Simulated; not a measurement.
Values are calculated unless marked as measured or tabulated.
The cobalt ion Co2+, configuration [Ar] 3d7.

Code: a radial shooting solver on a logarithmic mesh with Libxc functionals. Model: non-relativistic Kohn-Sham, exchange-only PBE, spin-polarised, spherical densities, point nucleus; open shells are filled with parallel spins first.

Energy parts (Ry):
part                   energy
total             -2760.79331
kinetic            2760.79331
electron-nucleus  -6548.84176
Hartree            1141.93469
exchange           -114.67955

Orbitals (lengths in bohr, moments of r in powers of bohr; r(max) is where P^2 peaks):
| orbital | occ. | eigenvalue (Ry) | r(max) |
|---|---|---|---|
| 1s down | 1 | -553.7954 | 0.03750 |
| 1s up | 1 | -553.7948 | 0.03750 |
| 2s up | 1 | -66.23190 | 0.2161 |
| 2s down | 1 | -66.10745 | 0.2160 |
| 2p up | 3 | -57.67295 | 0.1732 |
| 2p down | 3 | -57.58074 | 0.1731 |
| 3s up | 1 | -8.75727 | 0.6762 |
| 3s down | 1 | -8.48646 | 0.6770 |
| 3p up | 3 | -6.20304 | 0.6811 |
| 3p down | 3 | -5.93677 | 0.6825 |
| 3d up | 5 | -2.02753 | 0.6631 |
| 3d down | 2 | -1.78452 | 0.6701 |
| 4s up | 0 | -1.52530 | 2.123 |
| 4s down | 0 | -1.44974 | 2.175 |
| 4p up | 0 | -1.08218 | 2.520 |
| 4p down | 0 | -1.02766 | 2.593 |

The highest occupied level is 3d down at -24.280 eV. The spin density at the nucleus is -0.706 e/bohr^3 (1s -0.020, 2s -1.473, 3s 0.787), a Fermi contact field of -37 T. The density falls to 0.001 e/bohr^3 at r = 3.03 bohr. For comparison, the ionisation energy in NIST's Atomic Spectra Database is 33.5 eV (semi-empirical). In exact Kohn-Sham theory the highest level is minus the ionisation energy, but local and semilocal functionals leave it too shallow, through self-interaction and a potential that decays too fast; potentials with the right tail come closer. Spin moment in Bohr magnetons: 3. Virial ratio -V/T = 2.00000.

The run behind this took 0.18 s (wall time) on one thread (processor not recorded).
